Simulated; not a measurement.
Saddle point of C2H7BO, singlet (C₂H₇BO ([BH2][O][CH2][CH3]) → BH₃O ([BH2][OH]) + C₂H₄ (C=C); bonds formed: O2–H5; bonds broken: O2–C3, C4–H5), PBE0-D4/def2-TZVP structure:

```xyz
11
angstrom
B -1.2903 1.3657 -1.0791
O -0.5410 0.5848 -0.3146
C 0.7958 -0.9557 -0.1241
C 0.7856 -0.7450 1.2543
H -0.0586 0.1910 0.8794
H -1.9623 2.2321 -0.5738
H -1.2971 1.2072 -2.2764
H 0.1490 -1.6859 -0.5931
H 1.5403 -0.4999 -0.7641
H 0.2410 -1.4425 1.8816
H 1.6375 -0.2519 1.7100
```

Energies are electronic, without zero-point energy. Barriers and step energies count from the start structure reached by relaxing down the imaginary mode; all methods use the PBE0-D4 structures, on which another method's saddle can fall below an end. Basis: def2-TZVPP, with def2-QZVPP for the basis limit; cores frozen in the correlated methods. B3LYP uses VWN-RPA correlation. Extrapolation: Hartree–Fock as exp(−7.88 √X), correlation as X^−2.97.

| method | barrier (kcal/mol) | step energy (kcal/mol) |
| --- | --- | --- |
| SPW92 | 58.65 | 21.80 |
| PBE-D4 | ? | 14.84 |
| BLYP-D4 | 57.29 | 10.72 |
| r2SCAN-D4 | 63.10 | 15.53 |
| B97M-V | 66.05 | 14.84 |
| PBE0-D4 | 67.69 | 16.93 |
| B3LYP-D4 | 64.87 | 12.85 |
| r2SCAN0-D4 | ? | 16.95 |
| BHLYP-D4 | 74.37 | 15.05 |
| CAM-B3LYP-D4 | 69.15 | 15.22 |
| wB97X-V | 71.74 | 17.04 |
| wB97M-V | 68.93 | 14.39 |
| B2PLYP | 66.83 | 12.91 |
| PBE-QIDH | 72.63 | 17.50 |
| RPA on PBE | 69.14 | 13.29 |
| HF | ? | 12.51 |
| MP2 | 70.73 | 14.12 |
| CCSD | 74.84 | 13.61 |
| CCSD(T) | 70.64 | 13.19 |

Problem. Fill in the withheld barriers. (An estimate is asked for; the value comes from the calculation.)

Solution. By the calculation: r2SCAN0-D4 69.95; HF 84.66; PBE-D4 58.51 kcal/mol. Each is the energy of the saddle less that of the start structure, by the same method.

For comparison, the barrier by CCSD(T) at an estimated basis limit (MP2 extrapolated from triple and quadruple zeta, plus CCSD(T) − MP2 in triple zeta) is 70.20 kcal/mol.

No T1 diagnostic of these runs exceeds 0.024.

Labels in which every atom is bracketed show which atoms are joined, not bond orders.

For scale, one of the runs: CCSD(T)/def2-TZVPP, 222 basis functions (an equivalent command: `dft run in.yaml --threads 4`). Hardware: 4 CPU threads, shared host. Wall time 68 s; peak host memory 3.7 GiB.
